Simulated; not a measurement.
Basis-set extrapolation for CH5BO2S, SMILES `COB(O)S` (PBE0-D4/def2-TZVP geometry, frozen core). Multiplicity 1, RHF reference.

```csv
,def2-TZVPP,def2-QZVPP
HF,-612.957759,-612.979198
MP2 correlation,-0.922316,-0.994421
CCSD(T) correlation,-0.996803,-1.064055
```

Energies in hartree. Use E(X) = E(∞) + A·exp(−7.88·√X) for Hartree–Fock and E(X) = E(∞) + B·X^(−2.97) for correlation, with X = 3 and 4.

What is the CCSD(T) energy at the basis-set limit?

HF limit: -612.979198 + (-0.021439) × 0.13774 = -612.98215. Correlation limit: -1.064055 + (-0.067252) × 0.74074 = -1.11387. Total: -614.09602 hartree, 371.4 kJ/mol below CCSD(T)/def2-TZVPP.

Wall time of a run on this molecule: PBE0-D4/def2-TZVP relaxation, 52 s. It ran on one NVIDIA H100 GPU, with 2 threads of AMD EPYC 7R13. Shared host and GPU; development build.
